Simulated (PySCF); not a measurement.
Geometry (Å), X unknown:
| atom | x | y | z |
| --- | --- | --- | --- |
| X1 | -0.06 | 0.02 | -2.74 |
| N2 | -0.06 | 0.06 | -0.60 |
| C3 | -0.76 | 0.79 | 0.27 |
| C4 | -0.42 | 0.45 | 1.59 |
| C5 | 0.55 | -0.54 | 1.45 |
| N6 | 0.72 | -0.73 | 0.13 |
| H7 | -1.49 | 1.52 | -0.10 |
| H8 | -0.81 | 0.86 | 2.51 |
| H9 | 1.12 | -1.10 | 2.19 |
| H10 | 1.35 | -1.37 | -0.34 |
| H11 | -0.04 | -0.04 | -4.31 |

Total charge 0, multiplicity 1, PBE0-D3(BJ)/def2-SVP geometry.

GIAO shieldings of the other atoms, PBE0, x2c-TZVPall-2c with free s on X and pcSseg-1 elsewhere, two-component X2C with screened spin–orbit coupling, gas phase (PySCF).

```tsv
atoms	spin-free (ppm)	with spin–orbit (ppm)
N2	-19.3	-45.6
N6	45.3	45.9
C3	40.0	41.0
C4	72.9	72.3
C5	53.1	53.3
H7	23.45	23.37
H8	24.64	24.53
H9	23.80	23.62
H10	21.82	21.72
H11	33.01	37.26
```

The difference holds spin–orbit coupling.

Problem. What is X, and roughly what is its own shielding with spin–orbit coupling?

Solution. X is gold (Au); σ = 12213 ppm at X1. The compound is Au(pzH)H ([H][Au]<-[n]1ccc[nH]1, C3H5AuN2).

Run times: of two timed runs behind this (inputs of 11 atoms), the shorter needed 49 s of wall time and the longer 3.6 min, on one thread of Intel Xeon 6975P-C. The hosts were shared with other jobs, which can slow a run.
